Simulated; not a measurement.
The berkelium anion Bk- inside a hard spherical wall (all orbitals vanish at R), configuration held at [Rn] 5f10 7s2 and not refilled when levels cross. Calculated with a radial shooting solver on a logarithmic mesh with Libxc functionals: scalar-relativistic Kohn-Sham, LDA (Slater exchange, Perdew-Wang correlation), spin-unpolarised, spherical densities, finite nucleus; Fermi nuclear charge, rms radius 5.82 fm (estimated from 0.836 A^(1/3) + 0.57 fm). Eigenvalues in eV, with the zero of energy where the potential of the charges vanishes at infinity; a dash marks a level that is unbound or too diffuse for the functional's potential to be trusted. A positive occupied level is held by the wall or, in an anion where self-interaction has pushed it up, behind a barrier. The pressure on the wall is -dE/dV.

| R (bohr) | E (hartree) | kinetic (hartree) | e(6s) | e(6p) | e(7s) | e(7p, empty) | e(6d, empty) | e(5f) | pressure (GPa) |
|---|---|---|---|---|---|---|---|---|---|
| 20 | -32032.5957 | 38508.662 | -48.436 | -18.225 | -0.174 | - | - | 2.387 | 0.0118 |
| 12 | -32032.5784 | 38508.596 | -46.474 | -16.398 | 0.863 | 2.890 | 3.775 | 4.336 | 0.0635 |
| 8 | -32032.5271 | 38508.778 | -44.394 | -14.398 | 2.461 | 5.665 | 6.058 | 6.387 | 1.24 |
| 6 | -32032.3732 | 38509.327 | -41.674 | -11.846 | 5.555 | 10.872 | 9.213 | 9.096 | 10.0 |
| 5 | -32032.1171 | 38510.260 | -39.006 | -9.423 | 9.650 | 17.532 | 12.548 | 11.820 | 38.1 |
| 4 | -32031.3272 | 38513.351 | -33.738 | -4.616 | 19.988 | 33.286 | 19.593 | 17.420 | 208 |
| 3.5 | -32030.2657 | 38517.613 | -28.714 | 0.243 | 31.758 | 49.952 | 26.771 | 23.003 | 586 |
| 2.5 | -32021.5281 | 38550.568 | -3.574 | 28.725 | 105.31 | 143.14 | 67.814 | 51.647 | 7570 |
| 2 | -32002.4678 | 38616.791 | 35.359 | 77.985 | 227.08 | 286.20 | 135.65 | 90.854 | 38800 |
| 1.5 | -31928.3347 | 38860.817 | 166.99 | 244.26 | 582.27 | 684.25 | 342.44 | 192.90 | 305000 |

Timing: 10 timed runs behind this took 0.22 to 2.2 s of wall time each (median 0.24 s), on one thread (processor not recorded).
